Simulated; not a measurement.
Calculated with an electronic-structure code (gas phase, PBE0-D4/def2-TZVP geometries, no zero-point term in ΔE). CBS: MP2 limit from def2 TZ/QZ plus the TZ coupled-cluster correction, frozen cores. This one scheme is used for every species. Functionals use def2-TZVPP. Each species was taken in one conformer, which may not be the lowest. Close contacts that the SMILES don't draw, and that count in the energies: Cl···B 2.18 Å in `B[SiH](N)Cl`.

Reaction (ligand exchange at the Si–N bond): `B[SiH](N)Cl` + H–F → `B[SiH](F)Cl` + NH₃

```
         level  ΔE (kJ/mol)  difference from CCSD(T)/CBS
     r2SCAN-D4        -73.6                          7.3
           PBE        -60.6                         20.3
          BLYP        -86.6                         -5.7
       r2SCANh        -75.7                          5.2
       r2SCAN0        -77.2                          3.7
   HF/def2-SVP       -118.3                        -37.4
 CCSD/def2-SVP        -82.3                         -1.4
MP2/def2-TZVPP        -74.4                          6.5
 MP2/CBS(def2)        -74.0                          6.9
CCSD/CBS(def2)        -89.9                         -9.0
   CCSD(T)/CBS        -80.9                            0
```

(1) What do rigid-rotor, harmonic-oscillator terms from PBE0-D4/def2-TZVP frequencies (298.15 K, 1 bar) make of the CCSD(T)/CBS value? (Estimate.)

Largest T1 diagnostic among the species: 0.012.

Results:

(1) The calculation gave: ΔZPE = +1.2 kJ/mol, ΔH = -79.5 kJ/mol, ΔS = 16 J/(mol·K), ΔG = -84.4 kJ/mol.

The D4 term adds +7.1 kJ/mol with B3LYP and +3.7 kJ/mol with PBE0; it sums over pairs of atoms, weighted by their polarisabilities, and B3LYP, whose exchange is more repulsive, gets the larger term. In def2-TZVPP, CCSD(T) changes the Hartree–Fock value by +53.6 kJ/mol (the triples alone add +9.0 kJ/mol) and MP2 changes it by +60.4 kJ/mol.

B3LYP here is the variant with VWN-RPA as its local correlation; programs differ in this.

CCSD(T)/CBS has its own doubt, a few kJ/mol and more with outer-core shells, so smaller differences from it don't rank the levels.

Wall times of runs on species here (2 to 9 atoms): CCSD(T)/def2-SVP single point (4 runs), 0.15 to 2.2 s each; PBE0-D4/def2-TZVPP single point (4 runs), 0.15 to 2.6 s each; r2SCAN-D4/def2-TZVPP single point (4 runs), 0.5 to 4 s each; PBE0-D4/def2-TZVP relaxation (4 runs), 0.76 to 37 s each; CCSD(T)/def2-TZVPP single point (4 runs), 0.25 to 52 s each; PBE0-D4/def2-TZVP vibrational analysis (4 runs), 1.2 to 88 s each. They ran on 2 threads of various AMD EPYC and Arm Neoverse processors (where recorded). Some hosts were shared, and the program was a development build.
